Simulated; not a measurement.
Reactions of CH$_{4}$O$_{2}$Sn, SMILES `O=[CH][SnH2][OH]`.

Gas-phase electronic energies from the program, PBE0-D4/def2-TZVP geometries. CCSD(T)/CBS is the MP2 limit (def2-TZVPP, def2-QZVPP) plus CCSD(T) − MP2 in def2-TZVPP, frozen cores. This one scheme is used for every species. DFT in def2-TZVPP. def2 core potentials past Kr. For Se, Sn outer-core shells are correlated without core-valence functions, which leaves a few kJ/mol of doubt a bond. Scalar relativity is left out up to krypton. One conformer a species, not always the lowest.

```
                                                         reaction  ωB97M-V (eV)  HF/CBS(def2) (eV)  r2SCAN-D4 (eV)  PBE0-D4 (eV)
`O=[CH][SnH2][OH]` + `C=C(O)NC` → `C[NH][SnH2][CH]=O` + `C=C(O)O`          0.58               0.56            0.61          0.58
 `O=[CH][SnH2][OH]` + `CC[SiH2]O` → `O[SiH2][SnH2][OH]` + `CCC=O`         -0.35              -0.48           -0.39         -0.45
            `O=[CH][SnH2][OH]` + CH₃OH → `C[O][SnH2][OH]` + `C=O`         -0.45              -0.65           -0.43         -0.39
               `O=[CH][SnH2][OH]` + H–F → `[OH][SnH2][F]` + `C=O`         -0.96              -1.25           -0.95         -0.87
        `O=[CH][SnH2][OH]` + `B[SeH]` → `B[Se]C=O` + `[OH][SnH3]`         -0.23              -0.20           -0.32         -0.29
        `O=[CH][SnH2][OH]` + `NC=O` → `O=C[NH][SnH2][OH]` + `C=O`         -0.60              -0.67           -0.54         -0.52
             `O=[CH][SnH2][OH]` + NH₃ → `[NH2][SnH2][OH]` + `C=O`         -0.19              -0.37           -0.13         -0.15
             `O=[CH][SnH2][OH]` + `NBN` → `NBNC=O` + `[OH][SnH3]`         -0.59              -0.75           -0.64         -0.65
```

Give the CCSD(T)/CBS values in the same order. (Best estimate.)

The calculation gave: 0.58, -0.37, -0.51, -0.92, -0.20, -0.68, -0.23, -0.51 eV.

Largest T1 diagnostic: 0.016, for `O=C[NH][SnH2][OH]`.

Wall times of runs on species here (2 to 12 atoms): PBE0-D4/def2-TZVPP single point (21 runs), 0.15 to 7 s each on 2 to 4 threads; wB97M-V/def2-TZVPP single point (21 runs), 0.55 to 24 s each on 2 to 4 threads; MP2/def2-QZVPP single point (14 runs), 5.5 to 61 s each on 2 to 4 threads, plus one NVIDIA H100 GPU for one of the runs; CCSD(T)/def2-QZVPP single point (6 runs), 0.75 s to 3.2 min each on 2 to 4 threads. They ran on various AMD EPYC, Arm Neoverse and Intel Xeon processors (where recorded). Some hosts and some GPUs were shared with other jobs. The program was a development build.
